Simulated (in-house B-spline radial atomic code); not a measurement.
Inner levels of radium as electrons are removed. A shift is the extra binding of the orbital against the neutral atom ([Rn] 7s2). Computed with a radial B-spline atomic code at the basis-set limit: non-relativistic Hartree-Fock, average of the configuration, point nuclei.

This level leaves out relativity, spin-orbit splitting included, which matters for heavy ions.

```json
{"ion": "Ra63+", "configuration": "[Ar] 3d7", "shift of 1s (eV)": "4214.12", "shift of 2p (eV)": "4118.52", "shift of 2s (eV)": "4090.22", "radius of 1s (bohr)": "0.017186", "radius of 2p (bohr)": "0.060504", "radius of 2s (bohr)": "0.071669", "Σ<r²> (bohr²)": "0.45355", "change of density at nucleus (bohr⁻³)": "-2073.46"}
{"ion": "Ra64+", "configuration": "[Ar] 3d6", "shift of 1s (eV)": "4423.66", "shift of 2p (eV)": "4318.88", "shift of 2s (eV)": "4287.11", "radius of 1s (bohr)": "0.017187", "radius of 2p (bohr)": "0.060451", "radius of 2s (bohr)": "0.071612", "Σ<r²> (bohr²)": "0.42642", "change of density at nucleus (bohr⁻³)": "-1880.06"}
{"ion": "Ra65+", "configuration": "[Ar] 3d5", "shift of 1s (eV)": "4635.49", "shift of 2p (eV)": "4521.21", "shift of 2s (eV)": "4485.86", "radius of 1s (bohr)": "0.017187", "radius of 2p (bohr)": "0.060397", "radius of 2s (bohr)": "0.071553", "Σ<r²> (bohr²)": "0.39992", "change of density at nucleus (bohr⁻³)": "-1683.77"}
{"ion": "Ra66+", "configuration": "[Ar] 3d4", "shift of 1s (eV)": "4849.63", "shift of 2p (eV)": "4725.51", "shift of 2s (eV)": "4686.46", "radius of 1s (bohr)": "0.017187", "radius of 2p (bohr)": "0.060341", "radius of 2s (bohr)": "0.071494", "Σ<r²> (bohr²)": "0.37403", "change of density at nucleus (bohr⁻³)": "-1484.59"}
{"ion": "Ra67+", "configuration": "[Ar] 3d3", "shift of 1s (eV)": "5066.07", "shift of 2p (eV)": "4931.76", "shift of 2s (eV)": "4888.9", "radius of 1s (bohr)": "0.017187", "radius of 2p (bohr)": "0.060285", "radius of 2s (bohr)": "0.071433", "Σ<r²> (bohr²)": "0.34875", "change of density at nucleus (bohr⁻³)": "-1282.5"}
{"ion": "Ra68+", "configuration": "[Ar] 3d2", "shift of 1s (eV)": "5284.8", "shift of 2p (eV)": "5139.97", "shift of 2s (eV)": "5093.16", "radius of 1s (bohr)": "0.017187", "radius of 2p (bohr)": "0.060227", "radius of 2s (bohr)": "0.071371", "Σ<r²> (bohr²)": "0.32404", "change of density at nucleus (bohr⁻³)": "-1077.53"}
{"ion": "Ra69+", "configuration": "[Ar] 3d1", "shift of 1s (eV)": "5505.84", "shift of 2p (eV)": "5350.13", "shift of 2s (eV)": "5299.26", "radius of 1s (bohr)": "0.017187", "radius of 2p (bohr)": "0.060169", "radius of 2s (bohr)": "0.071309", "Σ<r²> (bohr²)": "0.29989", "change of density at nucleus (bohr⁻³)": "-869.66"}
{"ion": "Ra70+", "configuration": "[Ne] 3s2 3p6", "shift of 1s (eV)": "5729.16", "shift of 2p (eV)": "5562.23", "shift of 2s (eV)": "5507.17", "radius of 1s (bohr)": "0.017187", "radius of 2p (bohr)": "0.060109", "radius of 2s (bohr)": "0.071245", "Σ<r²> (bohr²)": "0.27629", "change of density at nucleus (bohr⁻³)": "-658.88"}
{"ion": "Ra71+", "configuration": "[Ne] 3s2 3p5", "shift of 1s (eV)": "5950.02", "shift of 2p (eV)": "5754.88", "shift of 2s (eV)": "5695.08", "radius of 1s (bohr)": "0.017185", "radius of 2p (bohr)": "0.060101", "radius of 2s (bohr)": "0.071183", "Σ<r²> (bohr²)": "0.24581", "change of density at nucleus (bohr⁻³)": "-435.7"}
```

Time and hardware: 10 timed runs behind this needed 0.03 to 0.1 s of wall time each (median 0.04 s), on one thread (processor not recorded).
